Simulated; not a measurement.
Trial structure: Ga(Et)2 (intended: SMILES C[CH2][Ga][CH2]C), all coordinates scaled by 0.88.

```xyz
15

Ga     0.4282     0.8013     0.7533
C      1.6095    -0.7266     0.9659
C      1.0089    -1.8048     0.4412
H      1.7986    -0.8686     1.9003
H      2.4482    -0.5581     0.5207
H      0.8433    -1.6789    -0.4959
H      0.1647    -1.9662     0.8716
H      1.5503    -2.5927     0.5433
C     -1.1705     0.6749    -0.3558
C     -1.3872     1.8499    -0.9662
H     -1.9272     0.4368     0.1925
H     -1.0470    -0.0262    -1.0062
H     -0.6484     2.0740    -1.5393
H     -1.4871     2.5558    -0.3204
H     -2.1843     1.8293    -1.5050
```
Charge 0, spin multiplicity 2.

**Question.** What does the optimisation end at, by PBE0/def2-TZVP, unrestricted as run?

**Answer.** After 15 energy evaluations the energy has fallen by 125.5 kcal/mol and the intended bonds are there. The end point (C1): very flat minimum (lowest mode 15 cm⁻¹; its symmetry is not resolved).

Final geometry:
```xyz
15

Ga     0.7863     0.9140     0.3907
C      1.6944    -0.7717     1.0161
C      1.0451    -2.0621     0.5289
H      1.7020    -0.7229     2.1115
H      2.7447    -0.7150     0.7138
H      1.0551    -2.1362    -0.5620
H      0.0009    -2.1373     0.8441
H      1.5619    -2.9484     0.9140
C     -1.0063     0.7927    -0.5156
C     -1.6410     2.0940    -0.9791
H     -1.6557     0.2672     0.1968
H     -0.8646     0.0992    -1.3545
H     -1.0086     2.6148    -1.7028
H     -1.8014     2.7828    -0.1457
H     -2.6127     1.9288    -1.4563
```

At the end point <S²> = 0.75. Bonds are judged by distance (1.2 times the sum of covalent radii, 1.32 for bridging hydrogen, 1.5 where pieces are held stiffly; atoms across a flat four-ring of two O, N, S or halogen bridges, and doubly bridged s-block atoms, are not joined).
